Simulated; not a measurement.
ClFGe, SMILES `[F][Ge][Cl]` (lower singlet) (charge 0, multiplicity 1). This singlet lies 3.00 eV below the relaxed triplet at the level frozen-core CCSD(T)/cc-pVTZ.

Cartesian coordinates (Å):
SMILES: [Ge]([Cl])[F]
```xyz
3

F     -1.3987    -0.4725     0.0000
Ge    -0.2226     0.8390     0.0000
Cl     1.6213    -0.3665     0.0000
```
Charge 0, multiplicity 1.

Give the natural occupations of the active orbitals, the CASSCF energy and the corrected energy for frozen-core SC-NEVPT2@CASSCF(2e,2o)/cc-pVTZ // B3LYP-D3(BJ)/def2-TZVP run with an electronic-structure code.


The natural occupations comes out as 1.94, 0.06 and the CASSCF energy is -2634.5051 Ha. The corrected energy is -2635.0885 Ha.
